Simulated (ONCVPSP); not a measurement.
# Logarithmic derivatives: rubidium, ONCV

ONCVPSP 4.0.1 input, shortened (lines: element, Z, core and valence counts, functional; n l f; lmax; l rc ep ncon nbas qcut; lloc lpopt rc5 dvloc0; l nproj debl; icmod fcfact rcfact), LDA (Perdew-Zunger), scalar-relativistic:

```
  Rb 37.00    7    2        3      upf
    1    0    2.00
    2    0    2.00
    2    1    6.00
    3    0    2.00
    3    1    6.00
    3    2   10.00
    4    0    2.00
    4    1    6.00
    5    0    1.00
    2
    0    4.00    0.00    5    8    1.60
    1    1.85    0.00    3    8    4.90
    2    3.90    0.06    5   10    2.40
    4    1    1.80    0.00
    0    2    1.40
    1    2    2.60
    2    3    0.70
    0    0.00    0.00
```

The phase is arctan(r·R′/R) of the radial function R(r), unwrapped; energies in Ha, scanned from -2 to 5 Ha. A pole is an energy at which the radial function vanishes at the test radius. The pseudo phase is shifted by a multiple of π to meet the all-electron one at the reference energy, and phase errors are pseudo minus all-electron; the curves can meet again beyond the range given. Levels narrower than the energy grid can be missing from the lists of poles. Where the grid stepped over a known ghost or core level, its pole and its step of π were put in at the level’s energy.

Task: For each channel, where are the poles, and over which energies does the pseudopotential scatter like the atom?

Result:

```csv
channel,radius (bohr),reference energy (Ha),"poles, all-electron","poles, pseudo",unbroken range about the reference energy with phases within 0.05 rad,phase error 1 Ha above the reference energy (rad)
s,4.05,-0.09,"-1.18, 0.40, 2.23, 4.86","0.19, 0.42, 2.15, 3.41",-1.1 to 0.2,-3.139
p,1.88,-0.59,0.58,0.58,the whole range,+0.000
d,3.95,0.06,"0.24, 1.46, 3.50","0.24, 1.46, 3.20",below 2.2,-0.000
```

Note: no bound ghost flagged; GHOST(+) flagged for s at 5.5 eV.

Phases in the d channel:

```tsv
E (Ha)	all-electron	pseudo
-1.98	1.426	1.425
-1.62	1.408	1.408
-1.26	1.382	1.382
-0.90	1.340	1.340
-0.54	1.251	1.251
-0.18	0.860	0.860
0.18	-1.472	-1.472
0.54	-2.191	-2.191
0.90	-4.417	-4.417
1.26	-4.652	-4.652
1.62	-4.758	-4.758
1.98	-4.914	-4.918
2.34	-6.706	-6.961
2.70	-7.681	-7.720
3.06	-7.791	-7.825
3.42	-7.844	-7.900
3.78	-7.890	-8.051
4.14	-7.953	-10.322
4.50	-8.153	-10.849
4.86	-10.498	-10.925
```

The ONCVPSP run behind this needed 7.2 s of wall time on one thread (processor not recorded).
